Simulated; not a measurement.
**Si29H35(Br)1 nanodot, groups spread as far apart as possible (charge 0, multiplicity 1)**

The numbers are results of PBE0-D3(BJ)/def2-SVP // PBE-D3(BJ)/def2-SVP run with an electronic-structure code, not measurements.

| Item | Result |
|---|---|
| HOMO | -7.17 eV |
| dipole moment | 1.57 D |
| LUMO | -1.96 eV |
| HOMO–LUMO gap | 5.21 eV |
| total energy | -10984.4322 Ha |

Bonds (Å): Si1–Si2 2.353, Si1–Si3 2.353, Si1–Si4 2.353, Si1–Si5 2.353, Si2–Si6 2.353, Si2–Si8 2.357, Si2–Si11 2.357, Si3–Si7 2.359, Si3–Si9 2.359, Si3–Si12 2.359, Si4–Si10 2.359, Si4–Si14 2.359, Si4–Si15 2.359, Si5–Si13 2.359, Si5–Si16 2.359, Si5–Si17 2.359, Si6–Si18 2.356, Si6–Si20 2.356, Si6–Br65 2.277, Si7–Si18 2.363, Si7–Si21 2.360, Si7–H30 1.512, Si8–Si19 2.359, Si8–Si22 2.360, Si8–H31 1.510, Si9–Si19 2.361, Si9–Si23 2.360, Si9–H32 1.512, Si10–Si20 2.363, Si10–Si21 2.360, Si10–H33 1.512, Si11–Si24 2.359, Si11–Si25 2.360, Si11–H34 1.510, Si12–Si26 2.361, Si12–Si27 2.361, Si12–H35 1.512, Si13–Si22 2.361, Si13–Si23 2.360, Si13–H36 1.512, Si14–Si24 2.361, Si14–Si28 2.360, Si14–H37 1.512, Si15–Si26 2.361, Si15–Si29 2.361, Si15–H38 1.512, Si16–Si25 2.361, Si16–Si28 2.360, Si16–H39 1.512, Si17–Si27 2.360, Si17–Si29 2.360, Si17–H40 1.512, Si18–H41 1.510, Si18–H42 1.502, Si19–H43 1.503, Si19–H44 1.510, Si20–H45 1.510, Si20–H46 1.502, Si21–H47 1.510, Si21–H48 1.503, Si22–H49 1.511, Si22–H50 1.504, Si23–H51 1.510, Si23–H52 1.504, Si24–H53 1.503, Si24–H54 1.510, Si25–H55 1.504, Si25–H56 1.511, Si26–H57 1.504, Si26–H58 1.511, Si27–H59 1.504, Si27–H60 1.511, Si28–H61 1.510, Si28–H62 1.504, Si29–H63 1.504, Si29–H64 1.511. Bond angles (°): Si2–Si1–Si3 109.4, Si2–Si1–Si4 109.4, Si2–Si1–Si5 108.8, Si3–Si1–Si4 109.7, Si3–Si1–Si5 109.7, Si4–Si1–Si5 109.7, Si1–Si2–Si6 108.0, Si1–Si2–Si8 110.4, Si1–Si2–Si11 110.4, Si6–Si2–Si8 109.1, Si6–Si2–Si11 109.1, Si8–Si2–Si11 109.8, Si1–Si3–Si7 109.7, Si1–Si3–Si9 109.5, Si1–Si3–Si12 109.1, Si7–Si3–Si9 109.4, Si7–Si3–Si12 109.3, Si9–Si3–Si12 109.7, Si1–Si4–Si10 109.7, Si1–Si4–Si14 109.5, Si1–Si4–Si15 109.1, Si10–Si4–Si14 109.4, Si10–Si4–Si15 109.3, Si14–Si4–Si15 109.7, Si1–Si5–Si13 109.3, Si1–Si5–Si16 109.3, Si1–Si5–Si17 109.4, Si13–Si5–Si16 109.5, Si13–Si5–Si17 109.7, Si16–Si5–Si17 109.7, Si2–Si6–Si18 114.0, Si2–Si6–Si20 114.0, Si2–Si6–Br65 107.1, Si18–Si6–Si20 103.8, Si18–Si6–Br65 108.9, Si20–Si6–Br65 108.9, Si3–Si7–Si18 112.3, Si3–Si7–Si21 112.8, Si3–Si7–H30 109.0, Si18–Si7–Si21 103.1, Si18–Si7–H30 109.7, Si21–Si7–H30 109.8, Si2–Si8–Si19 112.6, Si2–Si8–Si22 111.6, Si2–Si8–H31 108.8, Si19–Si8–Si22 103.2, Si19–Si8–H31 110.4, Si22–Si8–H31 110.1, Si3–Si9–Si19 112.9, Si3–Si9–Si23 112.3, Si3–Si9–H32 108.6, Si19–Si9–Si23 103.3, Si19–Si9–H32 109.8, Si23–Si9–H32 109.8, Si4–Si10–Si20 112.3, Si4–Si10–Si21 112.8, Si4–Si10–H33 109.0, Si20–Si10–Si21 103.1, Si20–Si10–H33 109.7, Si21–Si10–H33 109.8, Si2–Si11–Si24 112.6, Si2–Si11–Si25 111.6, Si2–Si11–H34 108.8, Si24–Si11–Si25 103.2, Si24–Si11–H34 110.4, Si25–Si11–H34 110.1, Si3–Si12–Si26 112.5, Si3–Si12–Si27 112.7, Si3–Si12–H35 108.8, Si26–Si12–Si27 103.1, Si26–Si12–H35 109.8, Si27–Si12–H35 109.8, Si5–Si13–Si22 112.9, Si5–Si13–Si23 112.6, Si5–Si13–H36 108.7, Si22–Si13–Si23 103.2, Si22–Si13–H36 109.7, Si23–Si13–H36 109.7, Si4–Si14–Si24 112.9, Si4–Si14–Si28 112.3, Si4–Si14–H37 108.6, Si24–Si14–Si28 103.3, Si24–Si14–H37 109.8, Si28–Si14–H37 109.8, Si4–Si15–Si26 112.5, Si4–Si15–Si29 112.7, Si4–Si15–H38 108.8, Si26–Si15–Si29 103.1, Si26–Si15–H38 109.8, Si29–Si15–H38 109.8, Si5–Si16–Si25 112.9, Si5–Si16–Si28 112.6, Si5–Si16–H39 108.7, Si25–Si16–Si28 103.2, Si25–Si16–H39 109.7, Si28–Si16–H39 109.7, Si5–Si17–Si27 112.5, Si5–Si17–Si29 112.5, Si5–Si17–H40 108.9, Si27–Si17–Si29 103.2, Si27–Si17–H40 109.8, Si29–Si17–H40 109.8, Si6–Si18–Si7 107.8, Si6–Si18–H41 107.0, Si6–Si18–H42 112.0, Si7–Si18–H41 108.1, Si7–Si18–H42 113.3, H41–Si18–H42 108.4, Si8–Si19–Si9 109.1, Si8–Si19–H43 112.5, Si8–Si19–H44 107.3, Si9–Si19–H43 112.6, Si9–Si19–H44 107.1, H43–Si19–H44 107.9, Si6–Si20–Si10 107.8, Si6–Si20–H45 107.0, Si6–Si20–H46 112.0, Si10–Si20–H45 108.1, Si10–Si20–H46 113.3, H45–Si20–H46 108.4, Si7–Si21–Si10 109.2, Si7–Si21–H47 107.3, Si7–Si21–H48 112.4, Si10–Si21–H47 107.3, Si10–Si21–H48 112.4, H47–Si21–H48 108.0, Si8–Si22–Si13 109.3, Si8–Si22–H49 107.4, Si8–Si22–H50 112.5, Si13–Si22–H49 107.1, Si13–Si22–H50 112.4, H49–Si22–H50 107.9, Si9–Si23–Si13 109.0, Si9–Si23–H51 107.4, Si9–Si23–H52 112.4, Si13–Si23–H51 107.3, Si13–Si23–H52 112.6, H51–Si23–H52 107.9, Si11–Si24–Si14 109.1, Si11–Si24–H53 112.5, Si11–Si24–H54 107.3, Si14–Si24–H53 112.6, Si14–Si24–H54 107.1, H53–Si24–H54 107.9, Si11–Si25–Si16 109.3, Si11–Si25–H55 112.5, Si11–Si25–H56 107.4, Si16–Si25–H55 112.4, Si16–Si25–H56 107.1, H55–Si25–H56 107.9, Si12–Si26–Si15 109.2, Si12–Si26–H57 112.5, Si12–Si26–H58 107.3, Si15–Si26–H57 112.5, Si15–Si26–H58 107.3, H57–Si26–H58 107.8, Si12–Si27–Si17 109.2, Si12–Si27–H59 112.5, Si12–Si27–H60 107.2, Si17–Si27–H59 112.5, Si17–Si27–H60 107.3, H59–Si27–H60 107.8, Si14–Si28–Si16 109.0, Si14–Si28–H61 107.4, Si14–Si28–H62 112.4, Si16–Si28–H61 107.3, Si16–Si28–H62 112.6, H61–Si28–H62 107.9, Si15–Si29–Si17 109.2, Si15–Si29–H63 112.5, Si15–Si29–H64 107.2, Si17–Si29–H63 112.5, Si17–Si29–H64 107.3, H63–Si29–H64 107.8.
Charge 0, spin multiplicity 1.
